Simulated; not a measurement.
Exchange energies: the exact (Fock) value of the Kohn-Sham orbitals and density-functional approximations, in hartree. Species: Am [Rn] 5f7 7s2; Rn [Rn]. All-electron calculation, non-relativistic Kohn-Sham, exchange-only LDA, spin-polarised, spherical densities, point nucleus. Program: a radial shooting solver on a logarithmic mesh with Libxc functionals. Every spin shell is full or empty, so the densities are truly spherical. Functionals are evaluated on that one density, not self-consistently.

functional,Am,Rn
exact,-454.566,-387.178
LDA,-438.63,-372.80
PBE,-453.11,-385.73
PW91,-454.81,-387.21
PW86,-452.59,-385.44
OPTX,-464.12,-394.66
WC,-452.00,-384.72
AM05,-439.38,-373.50
SOGGA,-446.98,-380.26
B86b,-454.56,-387.02
G96,-456.77,-388.86
TPSS,-452.48,-385.33
SCAN,-454.65,-387.25
TASK,-446.81,-380.25
MVS,-454.74,-387.32

Of two timed runs behind this, the shorter took 0.37 s of wall time and the longer 0.46 s, on one thread (processor not recorded).
